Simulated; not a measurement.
The gradient vanishes at this geometry of CH3Be, reached from a start meant as Be(Me) (point group Cs). One H has moved from C to Be, so the structure is H–Be–CH2, with no intact methyl group.

```xyz
5

Be    -1.2337     0.0902    -0.6759
C      0.4352     0.0748    -0.0591
H      0.9145    -0.2003     0.8740
H     -1.2164    -0.4054     0.7118
H      1.1002     0.4406    -0.8508
```
Charge 0, spin multiplicity 4.

Question: Is this stationary point a minimum or a saddle point for frozen-core CCSD(T)/def2-TZVP, unrestricted? Give the evidence from the Hessian.

Answer: Minimum. Modes (cm⁻¹): 464, 641, 709, 739, 754, 1260 (the lowest ones). At this level the state lies 99.8 kcal/mol above the minimum found at multiplicity 2, which keeps its methyl group (Be–CH3, C3v), so the gap includes the change of structure. At the quartet geometry <S²> of the reference = 3.77. Frozen core orbitals: 1, fewer than the noble-gas cores hold.
